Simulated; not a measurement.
Values are calculated unless marked as measured or tabulated.
Exchange energies: the exact (Fock) value of the Kohn-Sham orbitals and density-functional approximations, as 100 (|E| - |E exact|)/|E exact|, negative where the magnitude is too small. Species: La3+ [Xe]; Bk17+ [Hg]; Eu [Xe] 4f7 6s2; Cd2+ [Kr] 4d10. Code: a radial shooting solver on a logarithmic mesh with Libxc functionals. Model: non-relativistic Kohn-Sham, LDA (Slater exchange, Perdew-Wang correlation), spin-polarised, spherical densities, point nucleus. Every spin shell is full or empty, so the densities are truly spherical. Functionals are evaluated on that one density, not self-consistently.

functional           La3+     Bk17+        Eu      Cd2+
exact (hartree)  -193.636  -457.361  -230.211  -148.397
LDA                 -4.62     -3.60     -4.19     -4.94
B88                 +0.03     +0.02     +0.20     +0.02
PBEsol              -2.17     -1.73     -1.88     -2.30
revPBE              -0.30     -0.29     -0.12     -0.29
RPBE                -0.25     -0.26     -0.08     -0.23
PW86                -0.25     -0.48     -0.13     -0.18
APBE                +0.28     +0.18     +0.44     +0.31
TPSS                -0.33     -0.50     -0.22     -0.27
revTPSS             -0.94     -0.93     -0.78     -0.91
SCAN                +0.13     -0.02     +0.22     +0.17
r2SCAN              -0.14     -0.26     -0.04     -0.09
Tao-Mo              -0.83     -0.87     -0.69     -0.80
TASK                -2.18     -1.73     -1.99     -2.24
MVS                 +0.05     +0.01     +0.15     +0.08

Timing: 4 timed runs behind this needed 0.27 to 0.4 s of wall time each, on one thread (processor not recorded).
